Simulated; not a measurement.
H3Si, charge +1, singlet, at a GFN2-xTB geometry (a state made from the parent by changing its charge). Base run: the program with CAM-B3LYP/6-31G*.

Input for the program:
Input:
```yaml
crystal:
  periodic: [false, false, false]
  atoms:
    - {symbol: Si, position_ang: [0.00000000, -0.00000000, -0.00000000]}
    - {symbol: H, position_ang: [-0.00225122, 1.46487536, -0.01035909]}
    - {symbol: H, position_ang: [1.26905148, -0.73079251, -0.03772063]}
    - {symbol: H, position_ang: [-1.26680026, -0.73408285, 0.04807972]}
basis:
  gaussian:
    orbitals: 6-31G*
hamiltonian:
  xc: cam_b3lyp
total_charge: 1
```

Each row names what was changed in the base input (with any setting that the change needs).

```csv
change,E (Eh)
base,-290.90936
functional = revpbe,…
functional = hse06,…
functional = SVWN5,-289.70394
functional = B2GP-PLYP,-290.72739
functional = pbe,-290.74577
functional = BHLYP,-290.91193
functional = lc_wpbe,-290.81239
functional = wB97X,-290.90293
functional = wB97M-V,…
functional = b3lyp5,…
functional = r2scan,-290.87275
functional = wB97X-V,-290.86180
```

Question: Fill in the missing entries.

Answer: 
- functional = revpbe, E (Eh): -290.84827
- functional = hse06, E (Eh): -290.77216
- functional = wB97M-V, E (Eh): -290.87643
- functional = b3lyp5, E (Eh): -290.87262

Totals shift with the method and basis; they matter in differences.
